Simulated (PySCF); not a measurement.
PySCF 2.14.0 with density-fitted response routines calculation with σ from GIAO-PBE0/pcSseg-1 and GFN2-xTB geometry; no solvent, non-relativistic Hamiltonian, equivalent nuclei averaged, single conformer.

References, each an isolated molecule treated in the same way: $^{1}$H and $^{13}$C against TMS. Acid and N–H amide carbonyl carbons lie up to 10 ppm further downfield in solution (hydrogen bonding). Shifts are as computed. Against solution values, carbons near 30 ppm lie about +3 ppm off and those near 130 ppm about +5 ppm. Of 1211 compounds with measured shifts, 218 miss one by over three times the rms of a fit or turn the order of signals round; such compounds aren't used in these exercises. OH and NH positions are gas-phase values without hydrogen bonding to other molecules.

(1) Order these molecules by the shift of their most deshielded carbon, lowest δ first.
A. C=N[C@@H]1C=C[C@H]1NC=O
B. C=C[Si](C=C)(C=C)C=C
C. C/C=N\NC
D. CC(C)=NN

(2) Order these molecules by the shift of their most shielded carbon-bound hydrogen, lowest δ first.
A. CC(C)=NN
B. C=N[C@@H]1C=C[C@H]1NC=O
C. C=C[Si](C=C)(C=C)C=C
D. FC(F)(F)[C@]12C[C@H]1C2

(3) How many $^{13}$C and $^{1}$H signals does each give (equivalence by symmetry and fast rotation, but not about amide C–N or C=N bonds)? `C=C[Si](C=C)(C=C)C=C`, `CC(C)=NN`, `C/C=N\NC`, `FC(F)(F)[C@]12C[C@H]1C2`, `C=N[C@@H]1C=C[C@H]1NC=O`

Results:

(1) C (126.6 ppm, C=N carbon), D (138.4 ppm, C=N carbon), B (144.5 ppm, terminal =CH2 carbon), A (160.1 ppm, amide carbonyl carbon).

(2) D (0.79 ppm, hydrogen on a three-membered-ring carbon), A (1.64 ppm, hydrogen on a methyl carbon), B (4.42 ppm, hydrogen on an allylic sp3 CH bonded to N), C (6.16 ppm, hydrogen on a terminal =CH2 carbon).

(3) C=C[Si](C=C)(C=C)C=C: 2 C, 3 H; CC(C)=NN: 3 C, 3 H; C/C=N\NC: 3 C, 4 H; FC(F)(F)[C@]12C[C@H]1C2: 4 C, 3 H; C=N[C@@H]1C=C[C@H]1NC=O: 6 C, 8 H.

Cost: 5 timed runs behind this (PBE0/pcSseg-1 NMR shielding; inputs of 13 to 21 atoms) took 25 to 52 s of wall time each (median 37 s), on one thread of Arm Neoverse N1 or Intel Xeon (where recorded). Some hosts were shared with other jobs, which can slow a run.
